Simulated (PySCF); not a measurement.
Isomers of C5H8F3PS, from PBE0-D3(BJ)/def2-SVP geometry optimisation, gas phase in PySCF. One conformer each, no zero-point energy, no frequencies.

Task: Which isomer lies lower at this level?
A. `[CH3:1]/[CH:2]=[CH:3]/[P@@:4]([CH3:5])(=[S:6])[C:7]([F:8])([F:9])[F:10]` with C2–C3–P4–C5 -131°: A = 1197, B = 730.8, C = 615.2 MHz, dipole 4.31 D
B. `[CH3:1][S:2][CH2:3][P:4]([CH3:5])[C:6]([F:7])=[C:8]([F:9])[F:10]` with C1–S2–C3–P4 -177°, S2–C3–P4–C5 54°, C3–P4–C6–F7 129°: A = 1136, B = 738.1, C = 564.1 MHz, dipole 2.69 D

Result: A. That is `[P@@](C(F)(F)F)(/C=C/C)(=S)C`, 43.3 kcal/mol below the other.

```json
{"SMILES": "C/C=C/[P@@](C)(=S)C(F)(F)F", "mapped SMILES": "[CH3:1]/[CH:2]=[CH:3]/[P@@:4]([CH3:5])(=[S:6])[C:7]([F:8])([F:9])[F:10]", "E (Eh)": "-1233.06948", "relative (kcal/mol)": "0.0", "relative (kJ/mol)": "0.0", "dipole (D)": "4.31"}
{"SMILES": "CSCP(C)C(F)=C(F)F", "mapped SMILES": "[CH3:1][S:2][CH2:3][P:4]([CH3:5])[C:6]([F:7])=[C:8]([F:9])[F:10]", "E (Eh)": "-1233.00050", "relative (kcal/mol)": "43.3", "relative (kJ/mol)": "181.1", "dipole (D)": "2.69"}
```

Of two timed runs behind this (PBE0-D3(BJ)/def2-SVP geometry optimisation; inputs of 18 atoms), the shorter took 6.5 min of wall time and the longer 7.2 min, on one thread of Arm Neoverse N1. The hosts were shared with other jobs.
